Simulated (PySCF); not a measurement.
C$_{2}$H$_{5}$Ga, singlet, at a GFN2-xTB geometry (such geometries of metal compounds can be far from the true shape).

Here is a job for PySCF.
```python
from pyscf import gto, scf, dft, solvent

mol = gto.Mole()
mol.atom = '''
    Ga   -0.071319    0.090295    0.733806
    H    -0.886100    1.443076    0.804955
    H     0.306161   -0.590981    2.112374
    C     0.393416   -0.612460   -1.088303
    C    -0.018223    0.112412   -2.124432
    H     0.950097   -1.531709   -1.266553
    H     0.164517   -0.151664   -3.158087
    H    -0.574949    1.032432   -1.964254
'''
mol.basis = '6-31g*'
mol.charge = 0
mol.spin = 0
mol.verbose = 4
mol.build()

mf = dft.RKS(mol)
mf.xc = 'm062x'
mf = mf.PCM()
mf.with_solvent.method = 'IEF-PCM'
mf.with_solvent.eps = 35.688
mf.with_solvent.r_probe = 0.5
mf.kernel()
```

**Question.** Predict the total energy from M062X/6-31G*, IEF-PCM(acetonitrile) (PySCF).

**Answer.** -2003.6835 Eh

**Question.** What HOMO-LUMO gap does M062X/6-31G*, IEF-PCM(acetonitrile) give?

**Answer.** 8.03 eV

**Question.** Estimate the HOMO energy that M062X/6-31G*, IEF-PCM(acetonitrile) returns for this input.

**Answer.** -9.05 eV

**Question.** What is the computed dipole moment (M062X/6-31G*, IEF-PCM(acetonitrile))?

**Answer.** 1.04 D

**Question.** Predict the Mulliken (on the basis functions themselves) charges in atom order from M062X/6-31G*, IEF-PCM(acetonitrile).

**Answer.** Ga1 0.14, H2 -0.03, H3 -0.03, C4 -0.27, C5 -0.33, H6 0.17, H7 0.17, H8 0.17
